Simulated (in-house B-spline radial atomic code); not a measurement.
## RPA and G0W0 on BHandHLYP: Fm7+

Configuration [Rn] 5f7, highest spin, mean-field start BHandHLYP. Computed with an all-electron radial atomic-structure program (B-spline basis): all electrons, scalar-relativistic (spin-free one-electron X2C), finite nucleus, each spin shell either full or empty, empty states to l = 9 with an (l + 1/2)⁻⁴ tail; G0W0 by contour deformation at full frequency.

Without the two-electron picture change, the correlation of inner shells comes somewhat too large for so heavy an element.

Command:
```bash
python run_gw.py task.json out
```
Settings (radii: box in bohr, nucleus in fm):
```
Z                        100
electrons                93
configuration            [Rn] 5f7
hamiltonian              x2c
method                   bhandhlyp
lmax                     9
rms_radius               5.88517
spin_polarised           True
box_radius               8.41
intervals                65
```

Cost of the run: 16 s on 1 thread of Arm Neoverse N1 (shared host).

Energies (hartree):

| term | value |
| --- | --- |
| mean-field total | -34730.48115 |
| Hartree-Fock functional on these orbitals | -34721.92029 |
| direct second order | -9.6066 |
| second-order exchange | 2.3739 |
| SOSEX correction | 2.2627 |

Problem. What is the RPA correlation energy, and what remains with SOSEX?

Solution. RPA gives -8.6221 hartree (-2.52 eV per electron); RPA + SOSEX gives -6.3594, and the second-order doubles -7.2327 hartree (no singles). SOSEX takes back 26 % of the RPA value.

Quasi-particle levels (eV):

```tsv
level	occupied	mean field	Σx - vxc	Σc	QP weight	G0W0
5f up	yes	-116.64	-5.44	?	?	?
6p down	yes	-118.78	-2.80	-1.45	0.961	-123.03
6p up	yes	-122.33	-3.95	-0.36	0.936	-126.64
5f down	no	-97.95	8.66	-5.88	0.959	-95.17
```

G0W0 = mean field + (Σx - vxc) + Σc, with Σc (partial-wave tail included) taken at the quasi-particle energy. Only the outer levels were computed. Levels of low weight are left out.

Problem. Where does G0W0 put 5f up?

Solution. At -121.51 eV, with Σc = 0.57 eV and a quasi-particle weight of 0.955. The tabulated removal energy is 120 ± 2.1 eV (NIST, tabulated theory); the calculation leaves out spin-orbit coupling, Breit and QED terms, and what these don't explain is the method's own error.
